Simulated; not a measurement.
Reactions of H₂Si, SMILES `[SiH2]`.

Isolated molecules relaxed with PBE0-D4/def2-TZVP; ΔE leaves out vibrations. CCSD(T)/CBS adds triple-zeta CCSD(T) − MP2 to the extrapolated MP2 energy (def2 sets, frozen cores). This one scheme is used for every species. Functionals use def2-TZVPP. B3LYP here is the variant with VWN-RPA as its local correlation; programs differ in this. def2 core potentials past Kr. For Br, Ge, In, Sb outer-core shells are correlated without core-valence functions, which leaves a few kJ/mol of doubt a bond. Scalar relativity is left out up to krypton. Each species was taken in one conformer, which may not be the lowest.

```csv
reaction,PBE0-D4 (kJ/mol),r2SCAN-D4 (kJ/mol),B3LYP-D4 (kJ/mol),ωB97M-V (kJ/mol)
`[SiH2]` + `CN(C)c1ccc(C#N)cc1` → `CN(C)[SiH]` + `N#Cc1ccccc1`,-152,-159,-158,-160
`[SiH2]` + `[CH3][SbH][CH2]S` → `C[SiH]` + `S[CH2][SbH2]`,-20,-21,-17,-19
`[SiH2]` + `[F][GeH]([Cl])[O][SiH3]` → `[SiH]O[SiH3]` + `[F][GeH2][Cl]`,-90,-91,-93,-92
`[SiH2]` + `CC(C)Br` → `[SiH]Br` + `CCC`,-180,-181,-177,-176
`[SiH2]` + `C=[C]([AlH2])SC` → `CS[SiH]` + `C=[CH][AlH2]`,-163,-167,-160,-160
`[SiH2]` + `[NH2][Al]([Br])[Br]` → `N[SiH]` + `[Br][AlH][Br]`,-35,-36,-32,-33
`[SiH2]` + `C[CH2][InH][CH](C)C` → `CC(C)[SiH]` + `C[CH2][InH2]`,-43,-45,-28,-36
```

Give the CCSD(T)/CBS values in the same order. (Estimate.)

The calculation gave: -165, -12, -86, -172, -160, -29, -19 kJ/mol.

Largest T1 diagnostic: 0.016, for `CS[SiH]`.

Wall-clock times of runs on species here (3 to 21 atoms): PBE0-D4/def2-TZVPP single point (22 runs), 0.25 to 18 s each on 2 to 4 threads, plus one NVIDIA H100 GPU for 3 of the runs; PBE0-D4/def2-TZVP vibrational analysis (19 runs), 0.9 s to 3.9 min each on 2 to 4 threads, plus one NVIDIA H100 GPU for one of the runs. They ran on various AMD EPYC and Arm Neoverse processors (where recorded). Some hosts and some GPUs were shared, so the times are rough. The program was a development build.
